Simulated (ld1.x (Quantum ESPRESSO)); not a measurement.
Building the TM potential for Er (LDA (PZ), scalar-relativistic).

ld1.x (Quantum ESPRESSO) 7.5 was run on this input:

```
&input
   title='Er', zed=68., rel=1, dft='PZ', iswitch=3,
   config='[Xe] 4f12 5d0 6s2 6p0',
   nld=4, rlderiv=4.00, eminld=-6.0, emaxld=5.0, deld=0.02
 /
 &inputp
   pseudotype=2, tm=.true., lloc=1,
   nlcc=.true., rcore=0.50,
   file_pseudopw='Er.UPF', file_wfcaegen='ae.wfc', file_wfcncgen='nc.wfc', file_beta='beta', file_chi='chi'
 /
4
5S  1  0   2.00   0.00  1.90  1.90  0.0
5D  3  2   0.00   0.00  3.70  3.70  0.0
4F  4  3  12.00   0.00  0.65  0.65  0.0
5P  2  1   6.00   0.00  1.50  1.50  0.0
 &test
   configts(1)='4f12 5s2 5p6 5d0 6s2 6p0'
 /
```

Command:

```bash
ld1.x < Er.in > Er.out
```

Output (shortened: banner, matrices, multipoles, cross overlaps and the repeated all-electron block are left out):

```
Program LD1 v.7.5
     --------------------------- All-electron run ----------------------------

     Er
     scalar relativistic calculation

     atomic number is 68.00
     dft =PZ   lsd =0 sic =0 latt =0  beta=0.20 tr2=1.0E-14
     Exchange-correlation= PZ
                           (   1   1   0   0   0   0   0)
     mesh =1267 r(mesh) = 100.03222 a.u. xmin = -7.00 dx = 0.01250
     1 Ry =  13.60569312 eV, c = 137.03599908

     n l     nl                  e(Ry)          e(Ha)          e(eV)
     1 0     1S 1( 2.00)     -4213.3444     -2106.6722    -57325.4707
     2 0     2S 1( 2.00)      -707.9067      -353.9534     -9631.5618
     2 1     2P 1( 6.00)      -626.3546      -313.1773     -8521.9886
     3 0     3S 1( 2.00)      -158.5739       -79.2870     -2157.5082
     3 1     3P 1( 6.00)      -133.7698       -66.8849     -1820.0305
     4 0     4S 1( 2.00)       -31.2352       -15.6176      -424.9767
     4 1     4P 1( 6.00)       -23.0735       -11.5367      -313.9308
     3 2     3D 1(10.00)      -102.6674       -51.3337     -1396.8610
     5 0     5S 1( 2.00)        -3.8230        -1.9115       -52.0149
     5 1     5P 1( 6.00)        -1.9493        -0.9747       -26.5220
     4 2     4D 1(10.00)       -12.1420        -6.0710      -165.1997
     4 3     4F 1(12.00)        -0.2465        -0.1232        -3.3537
     5 2     5D 1( 0.00)        -0.0794        -0.0397        -1.0808
     6 0     6S 1( 2.00)        -0.2933        -0.1467        -3.9907
     6 1     6P 1( 0.00)        -0.0870        -0.0435        -1.1839

     final scf error:  6.4E-15 reached in  32 iterations

     Etot =  -26156.224843 Ry,  -13078.112421 Ha, -355873.568468 eV

     Ekin =   28354.590279 Ry,   14177.295139 Ha,  385783.853958 eV
     Encl =  -64212.251044 Ry,  -32106.125522 Ha, -873652.182436 eV
     Eh   =   10240.167734 Ry,    5120.083867 Ha,  139324.579716 eV
     Exc  =    -538.731812 Ry,    -269.365906 Ha,   -7329.819705 eV

     normalization and overlap integrals

     s(1S/1S) =  1.000000  <r> =   0.0204  <r2> =    0.0006  r(max) =   0.0128
     s(2S/2S) =  1.000000  <r> =   0.0865  <r2> =    0.0088  r(max) =   0.0728
     s(2P/2P) =  1.000000  <r> =   0.0767  <r2> =    0.0072  r(max) =   0.0596
     s(3S/3S) =  1.000000  <r> =   0.2256  <r2> =    0.0581  r(max) =   0.2081
     s(3P/3P) =  1.000000  <r> =   0.2247  <r2> =    0.0585  r(max) =   0.2030
     s(4S/4S) =  1.000000  <r> =   0.5084  <r2> =    0.2919  r(max) =   0.4750
     s(4P/4P) =  1.000000  <r> =   0.5394  <r2> =    0.3312  r(max) =   0.4931
     s(3D/3D) =  1.000000  <r> =   0.2039  <r2> =    0.0488  r(max) =   0.1662
     s(5S/5S) =  1.000000  <r> =   1.2525  <r2> =    1.7698  r(max) =   1.1113
     s(5P/5P) =  1.000000  <r> =   1.4988  <r2> =    2.5682  r(max) =   1.2751
     s(4D/4D) =  1.000000  <r> =   0.5840  <r2> =    0.3963  r(max) =   0.5120
     s(4F/4F) =  1.000001  <r> =   0.8324  <r2> =    0.9761  r(max) =   0.5056
     s(5D/5D) =  1.000000  <r> =   3.5334  <r2> =   16.2763  r(max) =   2.1287
     s(6S/6S) =  1.000000  <r> =   3.9609  <r2> =   17.9196  r(max) =   3.2969
     s(6P/6P) =  1.000000  <r> =   5.7680  <r2> =   38.4932  r(max) =   4.7374

     ------------------------ End of All-electron run ------------------------

     --------------------- Generating NC pseudopotential ---------------------

      Generating local pot.: lloc=1, matching radius rcloc =   1.5000

      Computing core charge for nlcc:

       r > 0.51 : true rho core
       r < 0.51 : rho core = a sin(br)/r    a= 102.86  b=   4.29

      Integrated core pseudo-charge :  24.13

      Wfc   5S  rcut= 1.879  Using Troullier-Martins method

      Wfc   5D  rcut= 3.690  Using Troullier-Martins method

      Wfc   4F  rcut= 0.657  Using Troullier-Martins method

     ------------------- End of pseudopotential generation -------------------

     Computing logarithmic derivative in   4.00187
     Computing logarithmic derivative in   4.00187
     Computing the partial wave expansion
     R is outside the sphere for l=    0 j= 0.00
       no projector for channel:   1
     R is outside the sphere for l=    2 j= 0.00
     R is outside the sphere for l=    3 j= 0.00

     ---------------------- Testing the pseudopotential ----------------------

     Er
     scalar relativistic calculation

     atomic number is 68.00   valence charge is 22.00
     dft =PZ   lsd =0 sic =0 latt =0  beta=0.20 tr2=1.0E-14
     mesh =1267 r(mesh) = 100.03222 xmin = -7.00 dx = 0.01250

     n l     nl             e AE (Ry)        e PS (Ry)    De AE-PS (Ry)
     4 3     4F   1(12.00)       -0.24649       -0.24540       -0.00109
     1 0     5S   1( 2.00)       -3.82303       -3.82302       -0.00000
     2 1     5P   1( 6.00)       -1.94933       -1.94935        0.00002
     3 2     5D   1( 0.00)       -0.07944       -0.07944       -0.00000
     2 0     6S   1( 2.00)       -0.29331       -0.31197        0.01866  !
     3 1     6P   1( 0.00)       -0.08701       -0.08745        0.00044

     eps = 7.1E-15  iter = 18

     Etot =  -26156.224843 Ry,  -13078.112421 Ha, -355873.568468 eV
     Etotps =  -468.374514 Ry,    -234.187257 Ha,   -6372.559900 eV

     Ekin =     553.408321 Ry,     276.704160 Ha,    7529.503787 eV
     Encl =    -761.548442 Ry,    -380.774221 Ha,  -10361.394404 eV
     Ehrt =     373.075618 Ry,     186.537809 Ha,    5075.952374 eV
     Ecxc =    -134.601793 Ry,     -67.300897 Ha,   -1831.350690 eV
     (Ecc =     -78.256309 Ry,     -39.128155 Ha,   -1064.731331 eV)
     Epseu=    -498.708218 Ry,    -249.354109 Ha,   -6785.270967 eV

     ---------------------- End of pseudopotential test ----------------------
```

A Bessel basis up to 400 Ry misses an occupied level by 0.22 Ry, so cutoffs and ghosts were not judged. ld1.x takes every shell without a wave as core, so the model core holds the 6s electrons as well and exchange and correlation see them twice. This cancels in the reference configuration, but the file is broken for other ones, and its errors say nothing about a proper core correction.

Generation and configuration tests took about 15 s on one core of a shared server CPU.
